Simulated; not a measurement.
Reactions of CH4F2GaN (`C[NH][Ga]([F])[F]`).

Isolated molecules relaxed with PBE0-D4/def2-TZVP; ΔE leaves out vibrations. CBS: MP2 limit from def2 TZ/QZ plus the TZ coupled-cluster correction, frozen cores. This one scheme is used for every species, atoms too. Functionals use def2-TZVPP. Open shells (•) are unrestricted, without spin–orbit coupling. Spin–orbit coupling would lower the free atoms: a little for C, F; clearly for Ga. Elements past krypton have def2 core potentials. Bonds to Ga, Ge, In, Se are less sure, by a few kJ/mol each and by 10 to 20 or more in all where they break to atoms, as the def2 sets lack core-valence functions. Scalar relativity is left out up to krypton. Each species was taken in one conformer, which may not be the lowest.

| reaction | HF/CBS(def2) (kJ/mol) | LDA (SPW92) (kJ/mol) |
| --- | --- | --- |
| `C[NH][Ga]([F])[F]` + H₂Se → `[F][Ga]([F])[SeH]` + CH₃NH₂ | -64 | -59 |
| `C[NH][Ga]([F])[F]` + `CC[SiH3]` → `C[CH2][Ga]([F])[F]` + `CN[SiH3]` | -12 | -15 |
| `C[NH][Ga]([F])[F]` → `[F][GaH][F]` + `C=N` | 133 | 192 |
| `C[NH][Ga]([F])[F]` + `N#[C][In]([Cl])[Cl]` → `N#[C][Ga]([F])[F]` + `C[NH][In]([Cl])[Cl]` | 38 | 27 |
| `C[NH][Ga]([F])[F]` → C• + 2 F• + Ga• + 4 H• + N• | 2281 | 3746 |
| `C[NH][Ga]([F])[F]` + `[SiH3][NH][GeH3]` → `C[N]([SiH3])[GeH3]` + `[NH2][Ga]([F])[F]` | 8 | -3 |
| `C[NH][Ga]([F])[F]` + HCl → `[F][Ga]([F])[Cl]` + CH₃NH₂ | -78 | -51 |
| `C[NH][Ga]([F])[F]` → `[CH2]` (triplet) + `[NH2][Ga]([F])[F]` | 251 | 469 |
| `C[NH][Ga]([F])[F]` + `C[SiH](O)O` → `[OH][Ga]([F])[F]` + `CN[SiH](C)O` | 42 | 40 |
| `C[NH][Ga]([F])[F]` + `O[SiH3]` → `[F][Ga]([F])[O][SiH3]` + CH₃NH₂ | -35 | -4 |

(1) Give the CCSD(T)/CBS values in the same order. (Best estimate.)

Largest T1 diagnostic: 0.015, for `N#[C][Ga]([F])[F]`.

## Answers

(1) The program gave: -59, -14, 159, 29, 3248, -2, -56, 394, 42, -16 kJ/mol.

Wall times of runs on species here (2 to 14 atoms): PBE0-D4/def2-TZVPP single point (23 runs), 0.2 to 20 s each on 2 to 4 threads; PBE0-D4/def2-TZVP vibrational analysis (23 runs), 1.5 s to 9.5 min each on 2 to 4 threads, plus one NVIDIA H100 GPU for one of the runs. They ran on various AMD EPYC and Arm Neoverse processors (where recorded). Some hosts and some GPUs were shared, and the program was a development build.
